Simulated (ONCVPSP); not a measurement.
Cutoff test, mercury, ONCV

* Element: Hg (Z = 80)
* Generator: ONCVPSP 4.0.1
* Type: optimised norm-conserving Vanderbilt (ONCV)
* Functional: PBE
* Relativity: fully relativistic
* Frozen core: [Kr] 4d10 4f14
* Valence charge: 20
* Reference configuration: 5s2 5p6 5d10 6s2
* Partial waves: 5s+6s: rc 1.20 bohr, ncon 3, nbas 6, qcut 8.7 1/bohr, 2 projectors; 5p: rc 1.80 bohr, ncon 3, nbas 6, qcut 8.3 1/bohr, 3 projectors, debl 1.5 Ha; 5d: rc 1.90 bohr, ncon 4, nbas 9, qcut 8.9 1/bohr, 1 projector
* Local potential: polynomial inside 1.05 bohr (lpopt 5, dvloc0 -1 Ha)
* Core correction: none

Open shells are filled in proportion to 2j + 1.

In the p channel the program set the typed energies aside and used -2.264, 0.250, 1.750 Ha (j = l + 1/2; the other j can differ).

Question: For each optimised wave give the share of its norm inside rc, the residual kinetic energy above qcut (Ha) and the cutoffs (Ha) for errors of 10, 1, 0.1 and 0.01 mHa per electron.

Answer:

```json
{"wave": "5s", "norm inside rc": "0.852", "residual KE": "1.1e-04", "10 mHa": "26.9", "1 mHa": "32.6", "0.1 mHa": "39.6", "0.01 mHa": "104.3"}
{"wave": "6s", "norm inside rc": "0.041", "residual KE": "4.4e-05", "10 mHa": "22.7", "1 mHa": "30.3", "0.1 mHa": "35.9", "0.01 mHa": "54.9"}
{"wave": "5p j=3/2", "norm inside rc": "0.961", "residual KE": "1.7e-07", "10 mHa": "12.3", "1 mHa": "15.3", "0.1 mHa": "17.7", "0.01 mHa": "26.5"}
{"wave": "p projector 2 j=3/2", "norm inside rc": "0.109", "residual KE": "1.4e-07", "10 mHa": "10.4", "1 mHa": "13.4", "0.1 mHa": "17.4", "0.01 mHa": "27.1"}
{"wave": "p projector 3 j=3/2", "norm inside rc": "0.140", "residual KE": "5.3e-07", "10 mHa": "11.1", "1 mHa": "14.3", "0.1 mHa": "24.5", "0.01 mHa": "29.7"}
{"wave": "5p j=1/2", "norm inside rc": "0.982", "residual KE": "1.6e-08", "10 mHa": "15.7", "1 mHa": "19.8", "0.1 mHa": "23.4", "0.01 mHa": "26.3"}
{"wave": "p projector 2 j=1/2", "norm inside rc": "0.149", "residual KE": "5.9e-08", "10 mHa": "12.8", "1 mHa": "16.9", "0.1 mHa": "20.2", "0.01 mHa": "22.8"}
{"wave": "p projector 3 j=1/2", "norm inside rc": "0.174", "residual KE": "3.2e-07", "10 mHa": "13.7", "1 mHa": "17.5", "0.1 mHa": "20.2", "0.01 mHa": "23.7"}
{"wave": "5d j=5/2", "norm inside rc": "0.770", "residual KE": "8.2e-09", "10 mHa": "17.3", "1 mHa": "22.5", "0.1 mHa": "27.0", "0.01 mHa": "30.9"}
{"wave": "5d j=3/2", "norm inside rc": "0.804", "residual KE": "1.4e-08", "10 mHa": "18.3", "1 mHa": "23.5", "0.1 mHa": "28.0", "0.01 mHa": "31.8"}
```

The occupied waves need 33 Ha and 40 Ha for 1 and 0.1 mHa.

Run time: the ONCVPSP run behind this took 7.3 s (wall time) on one thread (processor not recorded).
